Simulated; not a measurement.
The numbers below are computed, except where a source is named.
The erbium ion Er+, configuration [Xe] 4f12 6p1 (not the ground configuration). Level of theory: scalar-relativistic Kohn-Sham, exchange-only B88, spin-unpolarised, spherical densities, point nucleus (a radial shooting solver on a logarithmic mesh with Libxc functionals).

Local quantities along the radius. ELF = 1/(1 + alpha^2) is the electron localisation function; alpha = (tau - tau_W)/tau_unif compares the Pauli kinetic energy density with that of the uniform gas. tau is taken from the large components.

```
   r/bohr * ELF (the largest magnitude, 0.999, reaches the edge; | marks zero)
 0.002224 |                                                      *
 0.003062 |                                                      *
 0.004184 |                                                      *
 0.005715 |                                                      *
 0.007871 |                                                      *
  0.01075 |                                                     *
  0.01481 |                                                *
  0.02023 |                                *
  0.02786 |                  *
  0.03806 |                       *
  0.05241 |                                     *
  0.07161 |                                      *
  0.09861 |                     *
   0.1347 |                       *
   0.1855 |                                       *
   0.2535 |                           *
   0.3463 |              *
   0.4768 |                                     *
   0.6514 |                                *
   0.8971 |                 *
    1.226 |                          *
    1.688 |                              *
    2.306 |         *
    3.175 |*
    4.338 |     *
    5.974 |         *
    8.161 | *
    11.24 *
```

On this mesh the ELF has minima near r = 0.028, 0.11, 0.30, 0.90, 3.2 bohr, which separate the shells, and maxima near 0.061 (0.74), 0.19 (0.73), 0.56 (0.71), 1.4 (0.58), 5.1 (0.18).

The run behind this took 0.19 s on one thread (processor not recorded).
